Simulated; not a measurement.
# Ligand exchange: C2H4Cl2 + ICl → C2H4ClI + Cl2

Species: C2H4Cl2 (1,1-dichloroethane) `CC(Cl)Cl`, singlet; ICl (iodine monochloride), singlet; C2H4ClI `CC(Cl)I`, singlet; Cl2 (chlorine), singlet. The partners trade Cl for I: C–Cl and Cl–I bonds give way to C–I and Cl–Cl.

Shapes, held fixed at every level: PBE0-D4/def2-TZVP. Programs: an electronic-structure code. The zero-point and thermal change to 298 K, harmonic and unscaled (PBE0-D4/def2-TZVP), is -1.2 kJ/mol.

```json
{"level": "HF/def2-TZVPP", "kind": "Hartree–Fock", "ΔH(298 K) (kJ/mol)": "+102.2", "less CCSD(T)/def2-TZVPP": "+20.7", "core time (sum over the molecules)": "–"}
{"level": "SPW92/def2-TZVPP", "kind": "LDA", "ΔH(298 K) (kJ/mol)": "+83.1", "less CCSD(T)/def2-TZVPP": "+1.6", "core time (sum over the molecules)": "9.3 s"}
{"level": "r2SCAN-D4/def2-TZVPP", "kind": "meta-GGA", "ΔH(298 K) (kJ/mol)": "+88.1", "less CCSD(T)/def2-TZVPP": "+6.6", "core time (sum over the molecules)": "34 s"}
{"level": "wB97M-V/def2-TZVPP", "kind": "range-separated hybrid", "ΔH(298 K) (kJ/mol)": "+88.7", "less CCSD(T)/def2-TZVPP": "+7.2", "core time (sum over the molecules)": "74 s"}
{"level": "MP2/def2-SVP", "kind": "perturbation theory", "ΔH(298 K) (kJ/mol)": "+91.4", "less CCSD(T)/def2-TZVPP": "+9.9", "core time (sum over the molecules)": "–"}
{"level": "CCSD(T)/def2-SVP", "kind": "coupled cluster or CI", "ΔH(298 K) (kJ/mol)": "+90.7", "less CCSD(T)/def2-TZVPP": "+9.2", "core time (sum over the molecules)": "22 s"}
{"level": "CCSD(T)/def2-TZVPP", "kind": "coupled cluster or CI", "ΔH(298 K) (kJ/mol)": "+81.5", "less CCSD(T)/def2-TZVPP": "0.0", "core time (sum over the molecules)": "9.2 min"}
```

The highest level, CCSD(T)/def2-TZVPP, gives ΔH(298 K) = +81.5 kJ/mol; the levels span +81.5 to +102.2. The column of differences is taken from that level and isn't an error. No measured value is set beside it here. For atoms past krypton def2 sets carry core potentials with scalar relativity. Outer-core shells of I are correlated, in sets that cover them unevenly. Core time is wall time times threads, on shared x86 and Arm servers, and rough.

Timing: 24 timed runs behind this (inputs of 2 to 8 atoms) took 0.46 s to 2 min of wall time each (median 2.9 s), on 2 to 4 threads of AMD EPYC 7R13 or Arm Neoverse V2 (where recorded). For example: CCSD(T)/def2-SVP single point (4 runs), 0.5 to 3.7 s each; r2SCAN-D4/def2-TZVPP single point (4 runs), 1.2 to 6 s each; wB97M-V/def2-TZVPP single point (4 runs), 1.7 to 13 s each; CCSD(T)/def2-TZVPP single point (4 runs), 1.7 s to 1.7 min each; PBE0-D4/def2-TZVP vibrational analysis (4 runs), 4.2 s to 2 min each. This isn't a like-for-like benchmark. Some hosts were shared, so the times are rough. The program was a development build.
